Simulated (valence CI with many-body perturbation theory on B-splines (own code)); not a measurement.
**Mt XCVII: key properties**

Computed by valence CI with perturbative core correlation (CI+MBPT): three valence electrons over a frozen Dirac-Fock core [Ne], a basis of 11 s, 11 p, 9 d, 7 f, 5 g, 2 h, 1 i functions for each j, with the one-electron correlation potential Σ1 (screened to all orders), the two-electron term Σ2, the three-electron term Σ3, Breit, model QED; selected single and double excitations, second order for the rest (own B-spline code, finite nucleus).

No measured spectrum was set against this ion. As an estimate, large intervals hold to a few tenths of a per cent, small ones and those within an open d or f shell to about a per cent.

Levels are named by their leading jj configuration (3d3/2^4 stands for four electrons in 3d with j = 3/2), which in mixed levels can hold well under half, so a name can repeat and another be missing.

Rates and lifetimes use the calculated energies. Strong lines usually hold to 10 to 20 %, long lifetimes can be off by a factor of two.

Task: What is the ground level?

Result: (3s^2 3p1/2) J=1/2, composition 100 % 3s2.3p 2P°, g = 0.616.

Task: Among levels below 56080 × 10³ cm⁻¹, which E1 lines absorb most strongly from the ground level?

Result: to (3s^2 3d3/2) J=3/2 at 0.4144 nm, f = 1.07; to (3s 3p1/2 3p3/2) J=1/2 at 0.4219 nm, f = 0.380; to (3s 3p1/2 3p3/2) J=3/2 at 0.4259 nm, f = 0.0806.

Task: What is the ionisation energy?

Result: 18167 eV; NIST lists 18200 ± 400 eV (theoretical).

Task: What are the static dipole polarisabilities of the lowest levels?

Result: (3s^2 3p1/2) J=1/2 0.000314 bohr³, of which the core gives 7.10e-06.

Task: Where does the other parity begin?

Result: At (3s 3p1/2^2) J=1/2, 2579.3 × 10³ cm⁻¹.

Cost: the calculation behind this took 1.7 min (wall time) on one thread of Arm Neoverse V1. The host was shared, so the time is rough.
